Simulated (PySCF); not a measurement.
Species: In(NHMe2)H3, C₂H₁₀InN.
Geometry (PBE0-D3(BJ)/def2-SVP, Å), atoms numbered from 1 in this order:
```
atom  x, y, z in Å
In1    0.1476    0.2926   -2.0311
N2     0.1715    0.3097    0.3576
C3     0.9500   -0.8092    0.8762
C4    -1.1860    0.3578    0.8875
H5     0.6489    1.1817    0.5864
H6     1.9723   -0.7667    0.4762
H7     0.4946   -1.7528    0.5411
H8     0.9929   -0.8138    1.9805
H9    -1.2039    0.3907    1.9920
H10   -1.7078    1.2401    0.4921
H11   -1.7354   -0.5362    0.5576
H12    1.8797    0.3144   -2.2501
H13   -0.7482    1.7760   -2.2400
H14   -0.6957   -1.2283   -2.1826
```

Level of theory: PySCF 2.14.0, PBE0-D3(BJ)/def2-SVP geometry optimisation, gas phase, def2 core potentials past Kr.

Question: Which atoms are bound to In1, and at what distances?

Answer: 4 atoms: H13 1.745 Å, H14 1.746 Å, H12 1.746 Å, N2 2.389 Å. The nearest atom not counted as bound is H5, at 2.81 Å.

Question: List the angles at In1.

Answer: 
| angle | degrees | distance of the outer atoms (Å) |
| --- | --- | --- |
| H12–In1–H13 | 118.9 | 3.01 |
| H13–In1–H14 | 118.8 | 3.01 |
| H12–In1–H14 | 118.6 | 3.00 |
| N2–In1–H13 | 96.8 | 3.12 |
| N2–In1–H12 | 96.6 | 3.12 |
| N2–In1–H14 | 95.6 | 3.09 |

Question: Describe the arrangement about In1 in numbers.

Answer: Angles from 95.6° to 118.9°; τ4 = (360° − α − β)/141° = 0.87 with α and β the two widest (0 for a square, 1 for a tetrahedron).

Question: What are the other bond lengths?

Answer: N2–C3, N2–C4 1.458 Å; N2–H5 1.020 Å; C3–H6 and 5 like bonds 1.101 Å.

Question: Give some angles away from the centre.

Answer: In1–N2–C3 110.8°, C3–N2–C4 113.1°.

Question: What are the rotational constants (commonest isotopes, rigid rotor)?

Answer: A = 7486, B = 1850, C = 1597 MHz: a near-prolate asymmetric top.

Point group: Cs (tolerance 0.08 Å). Charge 0, singlet. No frequency check.

The PBE0-D3(BJ)/def2-SVP geometry optimisation behind this (14 atoms in its input) took 52 s on one thread of Arm Neoverse V1, with a peak memory of 0.48 GiB. The host was shared, so the time is rough.
